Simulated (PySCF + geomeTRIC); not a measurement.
Species: C2H6BN, SMILES `B=NCC` (charge 0, multiplicity 1).

Question: Give a relaxed geometry from B3LYP-D3(BJ)/def2-TZVP in PySCF + geomeTRIC.

Answer: This is not unique; one that fits is the end point of this relaxation, one of several conformers (outside a Z-matrix the atoms follow the SMILES, hydrogens last).
Cartesian coordinates (Å) in one orientation:
```xyz
10

B      2.004     1.017    -0.172
N      1.104     0.232     0.143
C      0.044    -0.636     0.485
C     -1.316    -0.092     0.052
H      2.859     1.754    -0.467
H      0.044    -0.801     1.568
H      0.212    -1.614     0.022
H     -1.513     0.869     0.527
H     -1.345     0.049    -1.029
H     -2.110    -0.787     0.332
```
